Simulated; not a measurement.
Reactions of CH₈Al₂Si, SMILES `[CH3][AlH][SiH2][AlH2]`.

Computed with an electronic-structure code on PBE0-D4/def2-TZVP structures; ΔE is electronic, products minus reactants. CCSD(T)/CBS adds triple-zeta CCSD(T) − MP2 to the extrapolated MP2 energy (def2 sets, frozen cores). This one scheme is used for every species. Elements past krypton have def2 core potentials. For Se, Sn outer-core shells are correlated without core-valence functions, which leaves a few kJ/mol of doubt a bond. Scalar relativity is left out up to krypton. One conformer a species, not always the lowest. Close contacts that the SMILES don't draw, and that count in the energies: H···Al 1.96 Å in `[AlH2][SiH2][CH2][SnH3]`; S···Al 2.50 Å in `[AlH2][O]CS[SiH3]`.

Q: Order these by ΔE at CCSD(T)/CBS, lowest first. (Best estimate.)
A. `[CH3][AlH][SiH2][AlH2]` + CH₃OH → `CO[SiH2][AlH][CH3]` + `[AlH3]`
B. `[CH3][AlH][SiH2][AlH2]` + `COCS[SiH3]` → `[AlH2][O]CS[SiH3]` + `[CH3][AlH][SiH2]C`
C. `[CH3][AlH][SiH2][AlH2]` + `C=C[SiH2][SnH3]` → `[CH3][AlH][SiH2][SnH3]` + `C=C[SiH2][AlH2]`
D. `[CH3][AlH][SiH2][AlH2]` + `C[Se]BF` → `[CH3][AlH][SiH2]F` + `C[Se][BH][AlH2]`
E. `[CH3][AlH][SiH2][AlH2]` + `N=C[CH2][SnH3]` → `[AlH2][SiH2][CH2][SnH3]` + `[CH3][AlH][CH]=N`
F. `[CH3][AlH][SiH2][AlH2]` + `BCOC#N` → `BCO[SiH2][AlH2]` + `[CH3][AlH][C]#N`
G. `[CH3][AlH][SiH2][AlH2]` + `O[SiH2]N[SiH2]Cl` → `[CH3][AlH][SiH2]Cl` + `O[SiH2]N[SiH2][AlH2]`
H. `[CH3][AlH][SiH2][AlH2]` + `COCN` → `CO[CH2][AlH][CH3]` + `N[SiH2][AlH2]`

A: B (-2.15 eV), F (-2.06 eV), A (-0.50 eV), H (-0.31 eV), E (-0.06 eV), C (+0.11 eV), D (+0.43 eV), G (+0.52 eV).

Largest T1 diagnostic: 0.014, for `C[Se][BH][AlH2]`.

Wall-clock times of runs on species here (4 to 14 atoms): PBE0-D4/def2-TZVP relaxation (25 runs), 1.1 s to 7.7 min each; PBE0-D4/def2-TZVP vibrational analysis (12 runs), 6 s to 5.8 min each. They ran on 2 to 4 threads of various AMD EPYC, Arm Neoverse and Intel Xeon processors (where recorded). Some hosts were shared with other jobs. The program was a development build.
